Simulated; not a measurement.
All-electron atom: Md69+ in [Ar] 3d10 4s2 4p1 4f1 (not the ground configuration).

Calculated with a radial shooting solver on a logarithmic mesh with Libxc functionals: Dirac Kohn-Sham, PBE, spin-unpolarised, spherical densities, point nucleus; open shells are shared between the two j in proportion to 2j + 1.

Energy parts (eV):
part                       energy
total                  -855735.22
kinetic                1150260.69
electron-nucleus      -2124080.70
Hartree                 128640.81
exchange-correlation    -10556.02

Orbitals (lengths in bohr, moments of r in powers of bohr; <r^-3> diverges for s and p1/2):
orbital      occ.  eigenvalue (eV)  <1/r>  <r^-3>       <r^4>  small-component weight
1s1/2           2        -150887.1  148.2       -   1.160e-07                1.60e-01
2s1/2           2        -32884.81  38.36       -  0.00001481                3.86e-02
2p1/2           2        -31956.65  38.13       -   8.214e-06                3.87e-02
2p3/2           4        -25756.14  25.48   50170  0.00001850                3.13e-02
3s1/2           2        -11671.02  14.00       -   0.0004923                1.38e-02
3p1/2           2        -11268.18  13.85       -   0.0004072                1.38e-02
3p3/2           4        -9743.989  10.48   13630   0.0007099                1.17e-02
3d3/2           4        -9165.777  10.35    2458   0.0004266                1.15e-02
3d5/2           6        -8870.014  9.752    1784   0.0004957                1.10e-02
4s1/2           2        -5740.234  6.706       -    0.006758                6.41e-03
4p1/2    0.333333        -5561.727  6.609       -    0.006393                6.32e-03
4p3/2    0.666667        -5024.143  5.416    5057    0.009577                5.63e-03
4f5/2    0.428571        -4392.960  4.884   189.8    0.005686                4.90e-03
4f7/2    0.571429        -4357.055  4.802   176.4    0.005946                4.84e-03

The highest occupied level is 4f7/2 at -4357.1 eV. Summed over all electrons, <r^2> = 0.6209 bohr^2, which gives a Langevin (diamagnetic) susceptibility term of -0.492 x 10^-6 cm^3/mol.

Timing: the run behind this took 0.13 s (wall time) on one thread (processor not recorded).
